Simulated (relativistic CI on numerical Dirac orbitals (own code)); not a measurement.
# Energy levels of Ds⁵⁴⁺

Method of calculation: Dirac-Coulomb-Breit CI, separate exchange-only KLI orbitals for each configuration, QED by a radiative potential, unscaled Slater integrals (own radial code, finite nucleus).

CI space (outside the closed core [Ar] 3d10): 4s2 4p6 4d10 4f10, 4s2 4p6 4d9 4f11, 4s2 4p6 4d8 4f12, 4s2 4p6 4d10 4f9 5s, 4s2 4p5 4d10 4f11, 4s2 4p6 4d10 4f8 5s2, 4s2 4p4 4d10 4f12, 4s 4p6 4d10 4f11, 4s2 4p5 4d9 4f12, 4p6 4d10 4f12, 4s 4p6 4d9 4f12. Levels of other configurations are missing.

The lowest level is 4s2 4p6 4d10 4f10 5I_8, with 49 % of that term; Hund's rules for 4s2 4p6 4d10 4f10 give 5I with J = 8, in agreement.

| No. | Configuration | Term | J | E (cm⁻¹) | % | Landé g | jj configuration (%) |
| --- | --- | --- | --- | --- | --- | --- | --- |
| 1 | 4s2 4p6 4d10 4f10 | 5I | 8 | 0 | 49 | 1.161 | 4f7/2^4 (98) |
| 2 | 4s2 4p6 4d10 4f10 | 3G | 5 | 64531 | 47 | 1.158 | 4f7/2^4 (98) |
| 3 | 4s2 4p6 4d10 4f10 | 3D | 2 | 73502 | 29 | 1.162 | 4f7/2^4 (99) |
| 4 | 4s2 4p6 4d10 4f10 | 3H | 6 | 112254 | 48 | 1.157 | 4f7/2^4 (94) |
| 5 | 4s2 4p6 4d10 4f10 | 3F | 4 | 127642 | 50 | 1.174 | 4f7/2^4 (96) |
| 6 | 4s2 4p6 4d10 4f10 | 3F | 4 | 135026 | 38 | 1.127 | 4f7/2^4 (96) |
| 7 | 4s2 4p6 4d10 4f10 | 1D | 2 | 189476 | 28 | 1.150 | 4f7/2^4 (93) |
| 8 | 4s2 4p6 4d10 4f10 | 5I | 7 | 272260 | 72 | 1.122 | 4f5/2^5 4f7/2^5 (98) |
| 9 | 4s2 4p6 4d10 4f10 | 3P | 0 | 289731 | 55 |  | 4f7/2^4 (90) |
| 10 | 4s2 4p6 4d10 4f10 | 5I | 8 | 305984 | 40 | 1.092 | 4f5/2^5 4f7/2^5 (96) |
| 11 | 4s2 4p6 4d10 4f10 | 5F | 5 | 333779 | 37 | 1.135 | 4f5/2^5 4f7/2^5 (97) |
| 12 | 4s2 4p6 4d10 4f10 | 3G | 4 | 335857 | 39 | 1.058 | 4f5/2^5 4f7/2^5 (99) |
| 13 | 4s2 4p6 4d10 4f10 | 5G | 6 | 342391 | 38 | 1.189 | 4f5/2^5 4f7/2^5 (96) |
| 14 | 4s2 4p6 4d10 4f10 | 3L | 9 | 348156 | 79 | 1.080 | 4f5/2^5 4f7/2^5 (100) |
| 15 | 4s2 4p6 4d10 4f10 | 5F | 3 | 348434 | 39 | 1.215 | 4f5/2^5 4f7/2^5 (99) |
| 16 | 4s2 4p6 4d10 4f10 | 3D | 1 | 348600 | 54 | 0.588 | 4f5/2^5 4f7/2^5 (100) |
| 17 | 4s2 4p6 4d10 4f10 | 5S | 2 | 351018 | 36 | 1.345 | 4f5/2^5 4f7/2^5 (98) |
| 18 | 4s2 4p6 4d10 4f10 | 5G | 5 | 372871 | 48 | 1.225 | 4f5/2^5 4f7/2^5 (95) |
| 19 | 4s2 4p6 4d10 4f10 | 3I | 7 | 373716 | 51 | 1.058 | 4f5/2^5 4f7/2^5 (98) |
| 20 | 4s2 4p6 4d10 4f10 | 3M | 10 | 380674 | 81 | 1.071 | 4f5/2^5 4f7/2^5 (99) |
| 21 | 4s2 4p6 4d10 4f10 | 5D | 4 | 386706 | 30 | 1.126 | 4f5/2^5 4f7/2^5 (96) |
| 22 | 4s2 4p6 4d10 4f10 | 3F | 3 | 387210 | 45 | 1.026 | 4f5/2^5 4f7/2^5 (98) |
| 23 | 4s2 4p6 4d10 4f10 | 1I | 6 | 404186 | 33 | 1.025 | 4f5/2^5 4f7/2^5 (98) |
| 24 | 4s2 4p6 4d10 4f10 | 3G | 5 | 410150 | 31 | 1.029 | 4f5/2^5 4f7/2^5 (97) |
| 25 | 4s2 4p6 4d10 4f10 | 5D | 3 | 420804 | 41 | 1.262 | 4f5/2^5 4f7/2^5 (97) |
| 26 | 4s2 4p6 4d10 4f10 | 3H | 4 | 422252 | 35 | 1.010 | 4f5/2^5 4f7/2^5 (98) |
| 27 | 4s2 4p6 4d10 4f10 | 3H | 6 | 422668 | 27 | 1.065 | 4f5/2^5 4f7/2^5 (94) |
| 28 | 4s2 4p6 4d10 4f10 | 1D | 2 | 423856 | 34 | 1.037 | 4f5/2^5 4f7/2^5 (95) |
| 29 | 4s2 4p6 4d10 4f10 | 3K | 8 | 436618 | 41 | 1.040 | 4f5/2^5 4f7/2^5 (97) |
| 30 | 4s2 4p6 4d10 4f10 | 1K | 7 | 457632 | 33 | 1.045 | 4f5/2^5 4f7/2^5 (97) |
| 31 | 4s2 4p6 4d10 4f10 | 5D | 1 | 468709 | 45 | 1.347 | 4f5/2^5 4f7/2^5 (95) |
| 32 | 4s2 4p6 4d10 4f10 | 3F | 2 | 469505 | 54 | 0.908 | 4f5/2^5 4f7/2^5 (95) |
| 33 | 4s2 4p6 4d10 4f10 | 1G | 4 | 471016 | 31 | 0.995 | 4f5/2^5 4f7/2^5 (93) |
| 34 | 4s2 4p6 4d10 4f10 | 3G | 3 | 476282 | 38 | 0.944 | 4f5/2^5 4f7/2^5 (95) |
| 35 | 4s2 4p6 4d10 4f10 | 3H | 5 | 489226 | 44 | 1.041 | 4f5/2^5 4f7/2^5 (96) |
| 36 | 4s2 4p6 4d10 4f10 | 3G | 4 | 559242 | 47 | 1.047 | 4f5/2^5 4f7/2^5 (91) |
| 37 | 4s2 4p6 4d10 4f10 | 3I | 6 | 568038 | 39 | 1.015 | 4f5/2^5 4f7/2^5 (95) |
| 38 | 4s2 4p6 4d10 4f10 | 5I | 6 | 571059 | 63 | 1.077 | 4f5/2^4 4f7/2^6 (97) |
| 39 | 4s2 4p6 4d10 4f10 | 3F | 3 | 576099 | 51 | 1.046 | 4f5/2^5 4f7/2^5 (98) |
| 40 | 4s2 4p6 4d10 4f10 | 3P | 0 | 579428 | 93 |  | 4f5/2^5 4f7/2^5 (70) |
| 41 | 4s2 4p6 4d10 4f10 | 3D | 2 | 594460 | 43 | 1.099 | 4f5/2^5 4f7/2^5 (83) |
| 42 | 4s2 4p6 4d10 4f10 | 3P | 1 | 601141 | 53 | 1.092 | 4f5/2^5 4f7/2^5 (85) |
| 43 | 4s2 4p6 4d10 4f10 | 3H | 5 | 604363 | 27 | 1.042 | 4f5/2^5 4f7/2^5 (55) |
| 44 | 4s2 4p6 4d10 4f10 | 3H | 5 | 611838 | 26 | 1.074 | 4f5/2^4 4f7/2^6 (56) |
| 45 | 4s2 4p6 4d10 4f10 | 3K | 7 | 617005 | 27 | 1.042 | 4f5/2^4 4f7/2^6 (95) |
| 46 | 4s2 4p6 4d10 4f10 | 5I | 4 | 619054 | 29 | 0.985 | 4f5/2^4 4f7/2^6 (96) |
| 47 | 4s2 4p6 4d10 4f10 | 3K | 8 | 620307 | 38 | 1.026 | 4f5/2^4 4f7/2^6 (98) |
| 48 | 4s2 4p6 4d10 4f10 | 5F | 2 | 625723 | 62 | 0.998 | 4f5/2^4 4f7/2^6 (96) |
| 49 | 4s2 4p6 4d10 4f10 | 3G | 3 | 634290 | 38 | 0.994 | 4f5/2^4 4f7/2^6 (98) |
| 50 | 4s2 4p6 4d10 4f10 | 5S | 2 | 649165 | 33 | 1.249 | 4f5/2^4 4f7/2^6 (96) |
| 51 | 4s2 4p6 4d10 4f10 | 3M | 9 | 650822 | 79 | 1.023 | 4f5/2^4 4f7/2^6 (100) |
| 52 | 4s2 4p6 4d10 4f10 | 3P | 1 | 651199 | 58 | 0.984 | 4f5/2^4 4f7/2^6 (86) |
| 53 | 4s2 4p6 4d10 4f10 | 5G | 4 | 653937 | 48 | 1.187 | 4f5/2^4 4f7/2^6 (97) |
| 54 | 4s2 4p6 4d10 4f10 | 3G | 4 | 657961 | 25 | 1.169 | 4f5/2^4 4f7/2^6 (98) |
| 55 | 4s2 4p6 4d10 4f10 | 3H | 6 | 664400 | 45 | 1.005 | 4f5/2^4 4f7/2^6 (96) |
| 56 | 4s2 4p6 4d10 4f10 | 1L | 8 | 667710 | 40 | 1.023 | 4f5/2^4 4f7/2^6 (97) |
| 57 | 4s2 4p6 4d10 4f10 | 3F | 2 | 674074 | 36 | 0.813 | 4f5/2^4 4f7/2^6 (97) |
| 58 | 4s2 4p6 4d10 4f10 | 5D | 3 | 678062 | 34 | 1.218 | 4f5/2^4 4f7/2^6 (98) |
| 59 | 4s2 4p6 4d10 4f10 | 3K | 7 | 681451 | 36 | 0.989 | 4f5/2^4 4f7/2^6 (96) |
| 60 | 4s2 4p6 4d10 4f10 | 3I | 5 | 683398 | 41 | 0.994 | 4f5/2^4 4f7/2^6 (95) |
| 61 | 4s2 4p6 4d10 4f10 | 3P | 0 | 688828 | 73 |  | 4f5/2^4 4f7/2^6 (85) |
| 62 | 4s2 4p6 4d10 4f10 | 3I | 6 | 695860 | 42 | 1.041 | 4f5/2^4 4f7/2^6 (96) |
| 63 | 4s2 4p6 4d10 4f10 | 1N | 10 | 714550 | 81 | 1.009 | 4f5/2^4 4f7/2^6 (99) |
| 64 | 4s2 4p6 4d10 4f10 | 3H | 4 | 714590 | 39 | 1.054 | 4f5/2^4 4f7/2^6 (98) |
| 65 | 4s2 4p6 4d10 4f10 | 3H | 5 | 715868 | 47 | 1.066 | 4f5/2^4 4f7/2^6 (97) |
| 66 | 4s2 4p6 4d10 4f10 | 5D | 2 | 726153 | 53 | 1.375 | 4f5/2^4 4f7/2^6 (97) |
| 67 | 4s2 4p6 4d10 4f10 | 3F | 3 | 733573 | 53 | 1.013 | 4f5/2^4 4f7/2^6 (96) |
| 68 | 4s2 4p6 4d10 4f10 | 3K | 6 | 739020 | 49 | 1.011 | 4f5/2^4 4f7/2^6 (98) |
| 69 | 4s2 4p6 4d10 4f10 | 1L | 8 | 745531 | 53 | 1.026 | 4f5/2^4 4f7/2^6 (98) |
| 70 | 4s2 4p6 4d10 4f10 | 3H | 4 | 747668 | 39 | 0.936 | 4f5/2^4 4f7/2^6 (98) |

Energies count from the lowest computed level. Filled j subshells are mostly left out of the jj labels.

The mean weight of the leading LS term, summed over parents, in these 70 levels is 45 %, and that of the leading jj configuration (from the same eigenvectors) 94 %, so jj coupling describes them better and the LS labels are nominal.

At this charge energies of transitions that change n are usually good to better than 1 %, and those within a shell (Δn = 0) to a few per cent.

LS names give the leading component of a level, which can be under half, so a name can repeat, a term be missing and a line seem to break the LS rules.

The calculation behind this needed 2.3 s of wall time on one thread (processor not recorded).
